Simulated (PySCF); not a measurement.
Spectra and structures to be paired. Method used: TDDFT CAM-B3LYP/def2-SVPD, vertical, gas phase, core orbitals frozen in the response (PySCF 2.14.0, density-fitted response routines). Geometries: PBE0-D3(BJ)/def2-SVP; one conformer of each isolated species. Triplets are in the Tamm–Dancoff approximation.

A. `C(B1CCCC1)OC`
B. `N#CCP(N)c1ccsc1`
C. `[F][Ti]1([F])([F])([F])<-[NH2]CC[NH2]->1`

Lowest singlet levels (six at most, fewer where fewer were computed) with oscillator strengths:

1. 212 nm (f 0.020); 207 nm (f 0.005); 204 nm (f 0.003); 204 nm (f 0.000); 201 nm (f 0.000); 195 nm (f 0.017); T1 5.67 eV
2. 201 nm (f 0.000); 191 nm (f 0.002); 188 nm (f 0.020); 180 nm (f 0.024); 161 nm (f 0.023); 158 nm (f 0.018); T1 5.62 eV
3. 215 nm (f 0.065); 213 nm (f 0.056); 207 nm (f 0.032); 191 nm (f 0.000); 190 nm (f 0.001); 189 nm (f 0.105); T1 3.83 eV

Question: Which spectrum belongs to which structure?

Answer: 1 = C, 2 = A, 3 = B.
- A: S1 at 6.16 eV, HOMO-1→LUMO (84%); Löwdin shares by element: HOMO oxygen 59%, carbon 20% or more, hydrogen 5% or more (atoms not listed hold the other 16%); LUMO boron 40%, carbon 33% or more (atoms not listed hold the other 27%); HOMO -8.86 and LUMO 0.86 eV.
- B: S1 at 5.77 eV, HOMO→LUMO (73%), HOMO-1→LUMO (11%); Löwdin shares by element: HOMO carbon 59% or more, phosphorus 14% (atoms not listed hold the other 27%); LUMO carbon 53% or more, sulfur 23% (atoms not listed hold the other 25%); HOMO -8.53 and LUMO 0.18 eV.
- C: S1 at 5.86 eV, HOMO→LUMO (97%); for S1 the Löwdin share of titanium is at most 7% in HOMO and 78% in LUMO (ligand-to-metal charge transfer by this measure); HOMO -10.41 and LUMO -0.62 eV; point group C2, 2 of its 6 listed states under f = 0.0005.
B and C have S1 within 0.09 eV of each other; their strongest listed levels stand at 6.57 eV (f 0.105) and 5.86 eV (f 0.020).


Time and hardware: 3 timed runs behind this (TDDFT CAM-B3LYP/def2-SVPD; inputs of 17 to 21 atoms) took 2.4 to 22 min of wall time each, on 1 to 2 threads of various AMD EPYC, Arm Neoverse and Intel Xeon processors. The hosts were shared, so the times are rough.
